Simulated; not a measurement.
Species: Sg+. Configuration: [Rn] 5f14 6d3 7s2 (the NIST ground configuration). Calculated with a radial shooting solver on a logarithmic mesh with Libxc functionals: Dirac Kohn-Sham, LDA (Slater exchange, Perdew-Wang correlation), spin-unpolarised, spherical densities, point nucleus; open shells fill j = l - 1/2 first.

Spin-orbit splittings of the eigenvalues, e(l+1/2) - e(l-1/2), with zeta = 2 splitting/(2l+1) and mean radii in bohr:

shell  occ.  splitting (eV)  zeta (eV)  <r> j=l-1/2  <r> j=l+1/2
2p        6            7988       5325      0.03521      0.04758
3p        6            1908       1272       0.1092       0.1313
3d       10           346.6      138.6       0.1122       0.1184
4p        6           531.5      354.3       0.2488       0.2900
4d       10           90.22      36.09       0.2822       0.2935
4f       14           25.90      7.399       0.2739       0.2792
5p        6           145.8      97.18       0.5173       0.6019
5d       10           21.07      8.428       0.6469       0.6743
5f       14           3.705      1.059       0.8537       0.8780
6p        6           25.31      16.88        1.181        1.442
6d        3           1.570     0.6281        2.092        2.249

The calculation behind this needed 0.18 s (wall time) on one thread (processor not recorded).
